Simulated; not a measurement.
The numbers below are computed, except where a source is named.
Bh XV, configuration [Hg] 5f7 6p4 7s2 (not the ground configuration).

Code: a radial shooting solver on a logarithmic mesh with Libxc functionals. Model: Dirac Kohn-Sham, exchange-only PBE, spin-unpolarised, spherical densities, point nucleus; open shells fill j = l - 1/2 first.

Energy parts (eV):
total: -1137708.39
kinetic: 1573747.32
electron-nucleus: -3077906.64
Hartree: 383405.64
exchange: -16954.71

Orbitals (lengths in bohr, moments of r in powers of bohr; <r^-3> diverges for s and p1/2):
orbital	occ.	eigenvalue (eV)	<r^-3>	<1/r>	small-component weight
1s1/2	2	-170466.6	-	169.7	1.85e-01
2s1/2	2	-34121.41	-	44.62	4.51e-02
2p1/2	2	-33019.51	-	44.29	4.52e-02
2p3/2	4	-24599.89	62070	27.21	3.52e-02
3s1/2	2	-9236.909	-	15.74	1.58e-02
3p1/2	2	-8746.259	-	15.57	1.57e-02
3p3/2	4	-6730.573	16500	11.02	1.27e-02
3d3/2	4	-6021.862	2978	10.92	1.26e-02
3d5/2	6	-5659.758	2062	10.19	1.20e-02
4s1/2	2	-2778.529	-	6.711	6.06e-03
4p1/2	2	-2550.333	-	6.571	5.94e-03
4p3/2	4	-1985.500	4737	5.020	4.80e-03
4d3/2	4	-1646.014	829.7	4.852	4.57e-03
4d5/2	6	-1550.854	555.3	4.591	4.33e-03
4f5/2	6	-1104.788	148.8	4.372	3.98e-03
4f7/2	8	-1077.275	136.0	4.275	3.88e-03
5s1/2	2	-899.9447	-	3.098	2.25e-03
5p1/2	2	-801.8692	-	2.979	2.14e-03
5p3/2	4	-642.1980	1345	2.392	1.71e-03
5d3/2	4	-502.0479	213.8	2.203	1.50e-03
5d5/2	6	-477.9702	141.5	2.102	1.41e-03
6s1/2	2	-350.6553	-	1.489	7.81e-04
6p1/2	2	-312.8504	-	1.402	7.13e-04
5f5/2	6	-311.5220	29.54	1.789	1.06e-03
5f7/2	1	-306.1899	26.84	1.755	1.04e-03
6p3/2	2	-268.8393	376.5	1.178	5.78e-04
7s1/2	2	-183.0057	-	0.8222	3.31e-04

The highest occupied level is 7s1/2 at -183.01 eV. Summed over all electrons, <r^2> = 27.63 bohr^2, which gives a Langevin (diamagnetic) susceptibility term of -21.9 x 10^-6 cm^3/mol. The density falls to 0.001 e/bohr^3 at r = 2.84 bohr.

Cost: the run behind this took 0.2 s of wall time on one thread (processor not recorded).
